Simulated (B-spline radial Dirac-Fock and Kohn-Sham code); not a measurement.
Compton profile of Am⁴⁴⁺

System: Am⁴⁴⁺, configuration 1s2 2s2 2p6 3s2 3p6 3d10 4s2 4p6 4d10 4f5.

Model: the impulse approximation on configuration-average Dirac-Fock orbitals. Program: a radial B-spline solver. pz is in atomic units of momentum; subshell profiles are per electron, for a selection of subshells; open shells are spread over both j values by their weights.

```
 pz   J total   J 3p1/2   J 4s1/2   J 4p3/2   J 4f7/2
  0     2.022    0.0321     0.102    0.0696    0.0391
0.6     2.017    0.0321    0.0994    0.0696    0.0391
0.8     2.013    0.0321    0.0978    0.0696    0.0391
  1     2.008    0.0321    0.0958    0.0695    0.0391
1.2     2.002    0.0321    0.0934    0.0694    0.0391
1.4     1.995    0.0321    0.0906    0.0693    0.0391
1.6     1.987    0.0321    0.0876    0.0691    0.0391
1.8     1.977    0.0321    0.0842    0.0688    0.0391
  2     1.966    0.0321    0.0806    0.0684    0.0391
2.5     1.934    0.0321    0.0709    0.0669    0.0391
  3     1.893    0.0320    0.0607    0.0645    0.0391
  4     1.788    0.0317    0.0415    0.0567    0.0390
  5     1.654    0.0313    0.0268    0.0458    0.0386
  7     1.334    0.0294    0.0135    0.0232    0.0362
 10    0.8961    0.0241    0.0120   0.00744    0.0269
 15    0.4979    0.0127   0.00503   0.00575    0.0104
 20    0.3071   0.00496   0.00144   0.00254   0.00314
 30    0.1309   0.00123   0.00103  0.000448  0.000273
 40   0.06380   0.00115  0.000328  0.000402  3.03e-05
 60   0.02112  0.000571  4.06e-05  0.000135    < 1e-6
100  0.005102  8.61e-05  2.75e-05  1.05e-05    < 1e-6
```

J(0) = 2.022. The 4d5/2 subshell gives the largest part, 15 %.

Mean momentum ⟨p⟩ by subshell (a.u.): 1s1/2 119, 2s1/2 42.1, 2p1/2 54.5, 2p3/2 42.9, 3s1/2 20.9, 3p1/2 24.8, 3p3/2 21.4, 3d3/2 25.7, 3d5/2 24.7, 4s1/2 11.9, 4p1/2 13.4, 4p3/2 12.1, 4d3/2 13.7, 4d5/2 13.3, 4f5/2 14.9, 4f7/2 14.7.

Values without a named source are computed, but for edge energies of neutral atoms, which are taken from tables.
